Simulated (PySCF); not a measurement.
**Computed vibrations of [Ra(H2O)3]2+**

[Ra(H2O)3]2+ (singlet). PySCF 2.14.0, RKS PBE, Ra CRENBL with ECP78, O def2-SVP, H def2-SVP; non-relativistic Hamiltonian with scalar-relativistic core potentials where named; density fitting; no spin-orbit coupling. Central differences of gradients.

```xyz
10

Ra    0.0000    0.0000    0.0000
O     2.7517    0.0000    0.0000
H     3.3657    0.0000    0.7657
H     3.3657    0.0000   -0.7657
O    -1.3758    2.3830    0.0000
H    -1.6828    2.9148    0.7657
H    -1.6828    2.9148   -0.7657
O    -1.3759   -2.3830    0.0000
H    -1.6829   -2.9148    0.7657
H    -1.6829   -2.9148   -0.7657
```

Run from Python with OMP_NUM_THREADS=2. Where DIIS fails, smearing, a level shift and second-order steps follow.
It took 59 s on 2 threads of Arm Neoverse N1, with other jobs on the host.

What are the harmonic wavenumbers and infrared intensities?

Modes are labelled in D3h; negative numbers are unstable modes, those under 60 cm⁻¹ near the noise; a finer grid moves soft modes by up to 10 cm⁻¹.
```
cm⁻¹  km/mol  symmetry
-102       –      a1''
-101       –       e''
-101       –       e''
 -22       –      a2''
 -18       –        e'
 -18       –        e'
 246     0.0       a1'
 246    10.0        e'
 246    10.0        e'
 450     0.0       e''
 450     0.0       e''
 457   229.3      a2''
 466     0.0       a2'
 483   453.1        e'
 483   453.1        e'
1636   111.8        e'
1636   111.8        e'
1638     0.0       a1'
3644   235.4        e'
3644   235.4        e'
3647     0.0       a1'
3703     0.0       e''
3703     0.0       e''
3704   539.0      a2''
```

Is this a minimum?

No: 3 unstable (and 3 more above −25 cm⁻¹, within the noise); the lowest moves the atoms so:
```
Ra   0.00  0.00  0.00
O    0.00  0.00  0.00
H    0.00  0.41  0.00
H    0.00 -0.41  0.00
O    0.00  0.00  0.00
H   -0.35 -0.20  0.00
H    0.35  0.20  0.00
O    0.00  0.00  0.00
H    0.35 -0.20  0.00
H   -0.35  0.20  0.00
```
